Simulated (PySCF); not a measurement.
**Correlation energy of Ar(3+) (argon, charge +3)**

[Ne] 3s2 3p3, high-spin 4S determinant. Calculation: PySCF 2.14, in x2c-QZVPPall with one added diffuse shell each of s, p, d, f type (10s7p5d3f1g, 86 functions); the spin-free X2C one-electron Hamiltonian (Gaussian nucleus). Frozen: 1s2; 13 electrons correlated.

| level | correlation energy (mhartree) |
| --- | --- |
| CCSD | -308.33 |
| (T) | -5.26 |
| CCSD(T) | -313.59 |

Diagnostics: T1 = 0.0025, D1 = 0.0101, largest double amplitude 0.056.

Cost of the coupled-cluster step: roughly 80 core-seconds, for 13 correlated electrons.

Iterations:

```
CC2 = 0
CCSD nocc = (np.int64(8), np.int64(5)), nmo = (85, 85)
frozen orbitals [[0], [0]]
max_cycle = 100
direct = 0
conv_tol = 1e-08
conv_tol_normt = 1e-06
diis_space = 8
diis_start_cycle = 0
Init t2, MP2 energy = -0.291825678989511
Init E_corr(UCCSD) = -0.291825678999277
cycle = 1  E_corr(UCCSD) = -0.304107093800292  dE = -0.0122814148  norm(t1,t2) = 0.0308093
cycle = 2  E_corr(UCCSD) = -0.307221058318885  dE = -0.00311396452  norm(t1,t2) = 0.00900989
cycle = 3  E_corr(UCCSD) = -0.308349145743809  dE = -0.00112808742  norm(t1,t2) = 0.0031006
cycle = 4  E_corr(UCCSD) = -0.308331427684238  dE = 1.77180596e-05  norm(t1,t2) = 0.000338818
cycle = 5  E_corr(UCCSD) = -0.308328421421456  dE = 3.00626278e-06  norm(t1,t2) = 2.28443e-05
cycle = 6  E_corr(UCCSD) = -0.308329104846286  dE = -6.83424831e-07  norm(t1,t2) = 2.71767e-06
cycle = 7  E_corr(UCCSD) = -0.308329073051029  dE = 3.17952576e-08  norm(t1,t2) = 3.44971e-07
cycle = 8  E_corr(UCCSD) = -0.308329074162191  dE = -1.11116244e-09  norm(t1,t2) = 4.93372e-08
UCCSD converged
E(UCCSD) = -525.9904480089044  E_corr = -0.3083290741621913
UCCSD(T) correction = -0.00525634150893555
```

This basis was not built for core-valence correlation, so the inner-shell part is incomplete.
